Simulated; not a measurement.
## Appearance energy of a fragment ion: C3H8Mg → [C3H7]+ + MgH + e⁻

Species: C3H8Mg `C[CH](C)[MgH]`, singlet; [C3H7]+ `C[CH+]C`, singlet; MgH, doublet. 

Shapes, held fixed at every level: PBE0-D4/def2-TZVP. Programs: an electronic-structure code. Electronic energies: no zero-point or thermal term.

| level | kind | ΔE (eV) | less CCSD(T)/def2-TZVPP | core time (sum over the molecules) |
| --- | --- | --- | --- | --- |
| PBE-D4/def2-TZVPP | GGA | +9.41 | -0.29 | 65 s |
| B3LYP-D4/def2-TZVPP | global hybrid | +9.49 | -0.21 | 80 s |
| BHLYP-D4/def2-TZVPP | global hybrid | +9.36 | -0.34 | 67 s |
| PBE0-D4/def2-TZVPP | global hybrid | +9.48 | -0.22 | 57 s |
| wB97X-V/def2-TZVPP | range-separated hybrid | +9.62 | -0.08 | 88 s |
| CCSD(T)/def2-SVP | coupled cluster or CI | +9.50 | -0.20 | 1.9 min |
| CCSD(T)/def2-TZVPP | coupled cluster or CI | +9.70 | 0.00 | 14 min |

The highest level, CCSD(T)/def2-TZVPP, gives ΔE = +9.70 eV; the levels span +9.36 to +9.70. The column of differences is taken from that level and isn't an error. No measured value is set beside it here. Open shells run unrestricted unless RO is named. Correlated rows may include outer-core shells of Mg, which these sets cover unevenly. The onset seen in experiment also holds zero-point changes and kinetic shifts. Core time is wall time times threads, on shared x86 and Arm servers, and rough.

Time and hardware: 24 timed runs behind this (inputs of 2 to 12 atoms) took 0.46 s to 5.2 min of wall time each (median 3.5 s), on 2 to 4 threads of AMD EPYC 7R13 or Intel Xeon at 2.5 GHz (where recorded). Some hosts were shared, and the program was a development build.
